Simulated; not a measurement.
Reactions of CH5FS2Si, SMILES `C[Si](F)(S)S`.

Isolated molecules relaxed with PBE0-D4/def2-TZVP; ΔE leaves out vibrations. CBS: MP2 limit from def2 TZ/QZ plus the TZ coupled-cluster correction, frozen cores. This one scheme is used for every species. Functionals use def2-TZVPP. B3LYP here is the variant with VWN-RPA as its local correlation; programs differ in this. def2 core potentials past Kr. For Te outer-core shells are correlated without core-valence functions, which leaves a few kJ/mol of doubt a bond. One conformer a species, not always the lowest. Close contacts that the SMILES don't draw, and that count in the energies: S···B 2.10 Å in `B[Si](C)(F)S`.

```json
{"reaction": "`C[Si](F)(S)S` + H₂ → `C[SiH](S)S` + H–F", "CCSD(T)/CBS(def2) (eV)": "?"}
{"reaction": "`C[Si](F)(S)S` + H–F → `F[Si](F)(S)S` + CH₄", "CCSD(T)/CBS(def2) (eV)": "-1.42"}
{"reaction": "`C[Si](F)(S)S` + `N=C(N)O` → `C/N=C(\\N)O` + `F[SiH](S)S`", "CCSD(T)/CBS(def2) (eV)": "0.78"}
{"reaction": "`C[Si](F)(S)S` → `C[Si]F` + `SS`", "CCSD(T)/CBS(def2) (eV)": "?"}
{"reaction": "`C[Si](F)(S)S` + BH₃ → `B[Si](C)(F)S` + H₂S", "CCSD(T)/CBS(def2) (eV)": "0.81"}
{"reaction": "`C[Si](F)(S)S` + CH₄ → `C[Si](C)(F)S` + H₂S", "CCSD(T)/CBS(def2) (eV)": "0.69"}
{"reaction": "`C[Si](F)(S)S` + `BO` → `BO[Si](C)(F)S` + H₂S", "CCSD(T)/CBS(def2) (eV)": "?"}
{"reaction": "`C[Si](F)(S)S` + CH₄ → `C[Si](C)(S)S` + H–F", "CCSD(T)/CBS(def2) (eV)": "1.48"}
{"reaction": "`C[Si](F)(S)S` → CH₃SH + `F[Si]S`", "CCSD(T)/CBS(def2) (eV)": "2.90"}
{"reaction": "`C[Si](F)(S)S` + `O=C[Te][SiH3]` → `CC(=O)[Te][SiH3]` + `F[SiH](S)S`", "CCSD(T)/CBS(def2) (eV)": "0.25"}
```

(1) Fill in the missing values. (Best estimate.)

Largest T1 diagnostic: 0.016, for `O=C[Te][SiH3]`.

Results:

(1) Computed: `C[Si](F)(S)S` + H₂ → `C[SiH](S)S` + H–F: +1.28 eV; `C[Si](F)(S)S` → `C[Si]F` + `SS`: +3.89 eV; `C[Si](F)(S)S` + `BO` → `BO[Si](C)(F)S` + H₂S: -0.40 eV.

Wall times of runs on species here (2 to 13 atoms): PBE0-D4/def2-TZVPP single point (22 runs), 0.05 to 7 s each on 2 to 4 threads, plus one NVIDIA H100 GPU for one of the runs; CCSD(T)/def2-TZVPP single point (22 runs), 0.1 s to 8.5 min each on 2 to 4 threads, plus one NVIDIA H100 GPU for one of the runs. They ran on various AMD EPYC, Arm Neoverse and Intel Xeon processors (where recorded). Some hosts and some GPUs were shared, so the times are rough. The program was a development build.
